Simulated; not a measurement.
Reaction (ligand exchange at a Ge–C bond): `NC#[C][GeH3]` + acetic acid → `CC(=O)[O][GeH3]` + `C#CN`

Computed with an electronic-structure code on PBE0-D4/def2-TZVP structures; ΔE is electronic, products minus reactants. CCSD(T)/CBS adds triple-zeta CCSD(T) − MP2 to the extrapolated MP2 energy (def2 sets, frozen cores). This one scheme is used for every species. Functionals use def2-TZVPP. HSE06 is defined as in plane-wave codes. For Ge outer-core shells are correlated without core-valence functions, which leaves a few kJ/mol of doubt a bond. Scalar relativity is left out up to krypton. Each species was taken in one conformer, which may not be the lowest.

(1) Is it downhill or uphill in electronic energy at CCSD(T)/CBS, and by how much? (An estimate is asked.)

(2) What do these levels give: PBE-D4, BLYP, HSE06, HF/def2-SVP, MP2/def2-TZVPP, CCSD/CBS(def2)? (Estimate.)

Largest T1 diagnostic among the species: 0.015.

Answers

(1) The program gave: Downhill: ΔE = -10.6 kJ/mol.

(2) Computed: PBE-D4 -5.4, BLYP -9.7, HSE06 -2.0, HF/def2-SVP -8.7, MP2/def2-TZVPP -7.3, CCSD/CBS(def2) -10.3 kJ/mol.

The D4 term adds −3.8 kJ/mol with B3LYP and −2.0 kJ/mol with PBE0; it sums over pairs of atoms, weighted by their polarisabilities, and B3LYP, whose exchange is more repulsive, gets the larger term. Leaving LDA and LC-ωPBE aside and taking each functional with its dispersion term where it has one, the values, not all of them listed here, spread over 11.0 kJ/mol, from BLYP-D4 to HSE06-D4. In def2-TZVPP, CCSD(T) changes the Hartree–Fock value by +3.2 kJ/mol (the triples alone add −0.2 kJ/mol) and MP2 changes it by +4.9 kJ/mol.

B3LYP here is the variant with VWN-RPA as its local correlation; programs differ in this.

Wall times of runs on species here (6 to 11 atoms): HSE06-D4/def2-TZVPP single point, 0.6 s on 2 threads; PBE0-D4/def2-TZVPP single point (4 runs), 0.6 to 3.6 s each on 2 to 4 threads; CCSD(T)/def2-SVP single point (4 runs), 0.4 to 12 s each on 2 to 4 threads; PBE0-D4/def2-TZVP vibrational analysis (4 runs), 15 s to 3.2 min each on 2 to 4 threads. The processor was Arm Neoverse V1 (where recorded). Some hosts were shared, so the times are rough. The program was a development build.
